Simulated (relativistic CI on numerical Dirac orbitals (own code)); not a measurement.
# Level scheme of Ac

Method of calculation: Dirac-Coulomb-Breit CI, orbitals from a KLI potential per configuration, QED by a radiative potential, valence Slater integrals scaled by 0.85, P86 correlation estimate, and configurations built on the next ion tied to the tabulated ionisation energy (semi-empirical) (own radial code, finite nucleus).

Configurations in the expansion (outside the closed core [Rn]): 6d.7s2, 6d2.7s, 6d.7s.7p, 6d2.7p, 7s2.7d, 7s2.8s, 7s2.8p, 7s2.7p, 7s2.8d, 7s2.9s, 7s2.7f, 7s2.8f, 6d3, 6d.7p2, 6d.7s.7d, 7s2.6f, 7s.7p2, 7s2.9p, 6d.7s.8s, 7s2.5g, 7s2.9d, 6d2.7d, 6d.7s.8p, 6d.7d2. Levels of other configurations are missing.

The lowest level is 6d.7s2 2D_3/2, with 88 % of that term; Hund's rules for 6d.7s2 give 2D with J = 3/2, in agreement.

```
No.  Configuration  Term    J  E (eV)   %  Next component (%)  jj configuration (%)
  1         6d.7s2    2D  3/2  0.0000  88         5 6d2.7s 2D            6d3/2 (88)
  2         6d.7s2    2D  5/2  0.1857  87         7 6d2.7s 2D            6d5/2 (87)
  3         7s2.7p   2P°  1/2  0.4126  84     11 6d.7s.7p 2P°            7p1/2 (84)
  4         7s2.7p   2P°  3/2  1.0239  83     11 6d.7s.7p 2P°            7p3/2 (83)
  5        6d2.7s‡    4F  3/2  1.1927  99                1 2D       6d3/2^2 7s (75)
  6        6d2.7s‡    4F  5/2  1.2389  99                1 2D   6d3/2 6d5/2 7s (59)
  7        6d2.7s‡    4F  7/2  1.3071  99       1 6d.7s.7d 4F   6d3/2 6d5/2 7s (85)
  8        6d2.7s‡    4F  9/2  1.3969  99       1 6d.7s.7d 4F       6d5/2^2 7s (74)
  9      6d.7s.7p‡   4F°  3/2  1.4889  85              10 2D°   6d3/2 7s 7p1/2 (93)
 10        6d2.7s‡    4P  1/2  1.6080  85        11 7s.7p2 4P       6d3/2^2 7s (48)
 11      6d.7s.7p‡   4F°  5/2  1.6477  80              11 2D°   6d3/2 7s 7p1/2 (62)
 12        6d2.7s‡    4P  3/2  1.6889  89         8 7s.7p2 4P   6d3/2 6d5/2 7s (88)
 13        6d2.7s‡    4P  5/2  1.7324  76               14 2D   6d3/2 6d5/2 7s (64)
 14      6d.7s.7p‡   4F°  7/2  1.9161  89               8 4D°   6d5/2 7s 7p1/2 (53)
 15        6d2.7s‡    2D  3/2  1.9331  72         6 7s.7p2 2D   6d3/2 6d5/2 7s (39)
 16        6d2.7s‡    2D  5/2  1.9690  38               34 2F       6d5/2^2 7s (33)
 17      6d.7s.7p‡   2D°  5/2  1.9969  41              27 4P°   6d5/2 7s 7p1/2 (75)
 18      6d.7s.7p‡   4D°  1/2  1.9998  94        2 6d2.7p 4D°   6d3/2 7s 7p1/2 (57)
 19      6d.7s.7p‡   4D°  3/2  2.0323  80              10 4P°   6d3/2 7s 7p1/2 (37)
 20        6d2.7s‡    2F  5/2  2.0913  53               29 2D       6d5/2^2 7s (43)
 21      6d.7s.7p‡   2D°  3/2  2.1217  67              13 4F°   6d3/2 7s 7p3/2 (40)
 22      6d.7s.7p‡   4D°  5/2  2.1608  62              16 2D°   6d3/2 7s 7p3/2 (66)
 23        6d2.7s‡    2F  7/2  2.1672  63               26 2G   6d3/2 6d5/2 7s (73)
 24        6d2.7s‡    2P  1/2  2.1807  69           24 6d3 2P   6d3/2 6d5/2 7s (54)
 25      6d.7s.7p‡   4F°  9/2  2.2403  98      1 6d.7s.8p 4F°   6d5/2 7s 7p3/2 (98)
 26        6d2.7s‡    2G  9/2  2.2555  92            5 6d3 2G   6d3/2 6d5/2 7s (69)
 27        6d2.7s‡    2P  3/2  2.2609  65           23 6d3 2P       6d5/2^2 7s (48)
 28        6d2.7s‡    2G  7/2  2.2883  66               24 2F       6d5/2^2 7s (60)
 29      6d.7s.7p‡   4D°  7/2  2.3300  87               8 4F°   6d5/2 7s 7p3/2 (59)
 30      6d.7s.7p‡   4P°  1/2  2.4012  96               2 4D°   6d3/2 7s 7p3/2 (91)
```

Energies count from the lowest computed level; ° marks odd parity. Filled j subshells are mostly left out of the jj labels. ‡ marks configurations that were not tied to measured data.

The mean weight of the leading LS term, summed over parents, in these 30 levels is 80 %, and that of the leading jj configuration (from the same eigenvectors) 66 %, so LS coupling describes them better.

Configurations that consist of the next ion and one excited electron were tied to the tabulated ionisation energy; Rydberg ones are usually within 1,000 to 3,000 cm⁻¹ and the lowest ones within about 6,000 (9,000 in d shells), while levels on excited terms of the next ion carry the error of that term, and the other configurations can be misplaced by 10,000 cm⁻¹ or more. Rates follow the energies as ν³ (E1, M1) or ν⁵ (E2), so rates, branching and lifetimes can be off by large factors. The fine structure of a lone outer electron comes out too small, for d and f at times inverted, and misplaced configurations move strength between like terms. 22 of the 30 excited levels that our extract of the measured tables holds in this range could be paired (the sources list more); they are missed by 2174 cm⁻¹ on average and 4683 at most, and levels without a partner can miss by more.

LS names give the leading component of a level, which can be under half, so a name can repeat, a term be missing and a line seem to break the LS rules.

The run behind this took 12 s of wall time on one thread (processor not recorded).
